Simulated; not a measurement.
Reactions of `[SiH3]C[SiH](Cl)Cl`.

Isolated molecules relaxed with PBE0-D4/def2-TZVP; ΔE leaves out vibrations. CCSD(T)/CBS adds triple-zeta CCSD(T) − MP2 to the extrapolated MP2 energy (def2 sets, frozen cores). This one scheme is used for every species, atoms too. Open shells (•) are unrestricted, without spin–orbit coupling. Spin–orbit coupling would lower the free atoms: a little for C, Cl, Si. Each species was taken in one conformer, which may not be the lowest.

**Question.** Order these by ΔE at CCSD(T)/CBS, lowest first. (An estimate is asked.)
A. `[SiH3]C[SiH](Cl)Cl` + H₂O → `O[SiH](Cl)Cl` + `C[SiH3]`
B. `[SiH3]C[SiH](Cl)Cl` → `[CH2][SiH](Cl)Cl`• + `[SiH3]`•
C. `[SiH3]C[SiH](Cl)Cl` + `O[SiH2]O` → `O[SiH2]O[SiH](Cl)Cl` + `C[SiH3]`
D. `[SiH3]C[SiH](Cl)Cl` + `O[SiH](F)[SiH3]` → `F[SiH]([SiH3])O[SiH3]` + `C[SiH](Cl)Cl`
E. `[SiH3]C[SiH](Cl)Cl` → C• + 2 Cl• + 6 H• + 2 Si•
F. `[SiH3]C[SiH](Cl)Cl` + `[CH3][AlH][BH]O` → `[CH3][Al]([SiH3])[BH]O` + `C[SiH](Cl)Cl`
G. `[SiH3]C[SiH](Cl)Cl` + `CN[SiH2]F` → `CN([SiH3])[SiH2]F` + `C[SiH](Cl)Cl`
H. `[SiH3]C[SiH](Cl)Cl` + `N[SiH2]F` → `F[SiH2]NC[SiH3]` + `Cl[SiH2]Cl`

**Answer.** C (-110.8 kJ/mol), D (-99.8 kJ/mol), A (-90.0 kJ/mol), G (-47.9 kJ/mol), F (-8.7 kJ/mol), H (+120.0 kJ/mol), B (+389.3 kJ/mol), E (+3666.1 kJ/mol).

Largest T1 diagnostic: 0.015, for `[SiH3]`•.

Wall-clock times of runs on species here (3 to 13 atoms): PBE0-D4/def2-TZVP relaxation (18 runs), 0.8 s to 7.6 min each on 2 to 4 threads, plus one NVIDIA H100 GPU for one of the runs; PBE0-D4/def2-TZVP vibrational analysis (14 runs), 0.8 s to 5 min each on 2 to 4 threads. They ran on various AMD EPYC, Arm Neoverse and Intel Xeon processors (where recorded). Some hosts and some GPUs were shared, and the program was a development build.
